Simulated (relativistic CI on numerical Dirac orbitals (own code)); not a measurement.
Og⁶⁰⁺: q coefficients and field-shift factors

Computed by Dirac-Coulomb-Breit CI, orbitals from a KLI potential per configuration, derivatives by finite differences, unscaled Slater integrals, QED left out (own radial code, finite nucleus).

CI space (outside the closed core [Ar] 3d10 4s2): 4p6.4d10.4f12, 4p6.4d9.4f13, 4p6.4d10.4f11.5s, 4p6.4d8.4f14, 4p6.4d10.4f10.5s2, 4p5.4d10.4f13, 4p6.4d10.4f11.5p, 4p6.4d9.4f11.5s2. Levels of other configurations are missing.

With x = (α/α₀)² − 1 an excitation energy changes as ω = ω₀ + qx; K = 2q/ω₀ is the relative enhancement. Terms are leading LS components, so labels can repeat. The field-shift factor is F = δν/δ⟨r²⟩ for the transition from the lowest level.

Lowest level 4p6.4d10.4f12 3H_6.

| Level | ω₀ (cm⁻¹) | q (cm⁻¹) | F (GHz/fm²) |
| --- | --- | --- | --- |
| 4p6.4d10.4f12 3F_4 | 17946 | 527.4 | 1.62 |
| 4p6.4d10.4f12 1D_2 | 92744 | 4652 | 12 |
| 4p6.4d10.4f12 3P_0 | 215214 | 12250 | 31.6 |
| 4p6.4d10.4f12 3H_5 | 404202 | 375800 | 241 |
| 4p6.4d10.4f12 1G_4 | 428488 | 377000 | 244 |
| 4p6.4d10.4f12 3F_3 | 435584 | 379300 | 245 |
| 4p6.4d10.4f12 3P_2 | 500703 | 380200 | 254 |
| 4p6.4d10.4f12 1I_6 | 511309 | 367400 | 250 |
| 4p6.4d10.4f12 3P_1 | 545077 | 383300 | 259 |
| 4p6.4d10.4f12 3H_4 | 830185 | 753400 | 485 |
| 4p6.4d10.4f12 3F_2 | 892090 | 753900 | 491 |
| 4p6.4d10.4f12 1S_0 | 1043475 | 753300 | 511 |
| 4p6.4d10.4f11.5s 5I°_8 | 3996618 | -8.109e+06 | 73300 |
| 4p6.4d10.4f11.5s 3I°_7 | 4024908 | -8.085e+06 | 73100 |
| 4p6.4d10.4f11.5s 3G°_5 | 4057350 | -8.103e+06 | 73300 |
| 4p6.4d10.4f11.5s 3F°_4 | 4073734 | -8.088e+06 | 73100 |
| 4p6.4d10.4f11.5s 3H°_6 | 4080422 | -8.103e+06 | 73300 |
| 4p6.4d10.4f11.5s 3G°_5 | 4099709 | -8.085e+06 | 73100 |
| 4p6.4d10.4f11.5s 3P°_2 | 4100648 | -8.095e+06 | 73200 |
| 4p6.4d10.4f11.5s 3D°_1 | 4107965 | -8.089e+06 | 73200 |
| 4p6.4d10.4f11.5s 3D°_3 | 4169324 | -8.092e+06 | 73300 |
| 4p6.4d10.4f11.5s 3D°_2 | 4179822 | -8.083e+06 | 73200 |
| 4p6.4d10.4f11.5s 3F°_4 | 4208935 | -8.088e+06 | 73300 |

At this charge energies of transitions that change n are usually good to better than 1 %, and those within a shell (Δn = 0) to a few per cent.

Q: Which transition from the lowest level has the largest |K|?

A: 4p6.4d10.4f11.5s 5I°_8 at 3996618 cm⁻¹, K = -4.06.
